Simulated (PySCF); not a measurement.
AlCl₂H₄NO, neutral, multiplicity 1. Atoms are numbered in the order given.

```xyz
9

Al    -0.2222    -0.2169     0.0000
Cl     0.0271     0.9082    -1.7959
Cl     0.0271     0.9082     1.7959
O     -1.3360    -1.5236     0.0000
H     -2.2918    -1.4330     0.0000
N      1.4109    -1.3760     0.0000
H      1.0876    -2.3480     0.0000
H      1.9910    -1.2280     0.8294
H      1.9910    -1.2280    -0.8294
```

Geometry optimised at r2SCAN-D4/def2-SVP. The structure was generated by enumeration; whether it is a known compound was not checked. One conformer was computed; it need not be the lowest.

Computed with PBE0/pcSseg-1 (PySCF).

GIAO shieldings, no solvent; atoms alike by connectivity are averaged. δ = σ(ref) − σ: ³⁵Cl against HCl (σ = 945.9 ppm); ¹⁷O against H2O (σ = 334.2 ppm); ¹H against TMS (σ = 31.56 ppm); ¹⁵N against NH3 (σ = 267.4 ppm), references at their B3LYP-D3(BJ)/def2-TZVP geometries, non-relativistic (without spin–orbit terms, shifts of atoms bonded to Cl or Br come out too high).

```tsv
nucleus	atoms	count	δ (ppm)
³⁵Cl	Cl2, Cl3	2	-22.3
¹⁷O	O4	1	41.8
¹H	H7, H8, H9	3	2.53
¹H	H5	1	1.68
¹⁵N	N6	1	42.3
```
